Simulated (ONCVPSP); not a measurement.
PBEsol ONCV dataset for Zn, scalar-relativistic all-electron reference.

```
Element                 : zinc (Zn)
Generator               : ONCVPSP 4.0.1
Type                    : optimised norm-conserving Vanderbilt (ONCV)
Functional              : PBEsol
Relativity              : scalar-relativistic
Frozen core             : [Ne]
Valence charge          : 20
Reference configuration : 3s2 3p6 3d10 4s1.5 (charge +0.5)
Partial waves           : 3s+4s: rc 1.10 bohr, ncon 3, nbas 6, qcut 14.1 1/bohr, 2 projectors; 3p: rc 0.70 bohr, ncon 4, nbas 8, qcut 9.4 1/bohr, 2 projectors, debl 3.4 Ha; 3d: rc 1.20 bohr, ncon 4, nbas 9, qcut 10.6 1/bohr, 1 projector
Local potential         : polynomial inside 0.65 bohr (lpopt 5, dvloc0 0 Ha)
Core correction         : polynomial model core, fcfact 0.15
```

All-electron outer shells of the reference configuration (PBEsol, scalar-relativistic, ld1.x):

```tsv
shell	level (eV)	outermost node (bohr)	outermost maximum (bohr)
2p	-1008.02	–	0.15
3s	-133.55	0.28	0.59
3p	-87.88	0.25	0.59
3d	-14.77	–	0.57
4s	-9.86	0.85	2.04
```

Task: Estimate the cutoffs (Ha) at which the residual kinetic energy of the hardest occupied pseudo-wave falls to 1 and 0.1 mHa per electron.

Result: 120 Ha and 384 Ha.

Task: Does the potential have ghost states?

Result: No bound ghost flagged; no localised positive-energy state flagged.

Task: Which valence shell sets the plane-wave cutoff?

Result: 3p: 120 Ha for 1 mHa per electron, against 57 Ha for 3d.

Task: Tests: 3s2 3p6 3d10 4s2; 3s2 3p6 3d10 4s1; 3s2 3p6 3d10 4s0; 3s1 3p6 3d10 4s2. Which has the largest error in its energy relative to the reference configuration, and how large is it?

Result: 3s1 3p6 3d10 4s2, with -400 meV (all-electron minus pseudo) on +133.80 eV.

The ONCVPSP run behind this took 2.8 s (wall time) on one thread (processor not recorded).
